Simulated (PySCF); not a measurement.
H5P. Atoms are numbered in the order given.

```xyz
6

P      0.0000     0.0000     0.0000
H      0.0000     0.0000     1.4812
H      0.0000     0.0000    -1.4812
H      1.4274     0.0000     0.0000
H     -0.7137     1.2362     0.0000
H     -0.7137    -1.2362     0.0000
```
Charge 0, spin multiplicity 1.

Geometry: PBE0-D3(BJ)/def2-TZVPD.

The numbers are results of PBE/def2-TZVPD (PySCF), not measurements.

Mulliken values depend strongly on the basis, most of all with diffuse functions as here. ESP charges are fitted to the potential on shells at 1.4 to 2.0 van der Waals radii. Atomic charges (e):

```
atom  Mulliken  meta-Löwdin    IAO  ESP fit
----  --------  -----------  -----  -------
P1       -0.32         0.44   0.59      [?]
H2        0.03        -0.19  -0.22      [?]
H3        0.03        -0.19  -0.22      [?]
H4        0.09        -0.02  -0.05      [?]
H5        0.09        -0.02  -0.05      [?]
H6        0.09        -0.02  -0.05      [?]
```

Fill in the missing entries. (The exact figures need the calculation; the answer reports its results.)


- P1, ESP fit: 0.34
- H2, ESP fit: -0.18
- H3, ESP fit: -0.18
- H4, ESP fit: 0.01
- H5, ESP fit: 0.01
- H6, ESP fit: 0.01
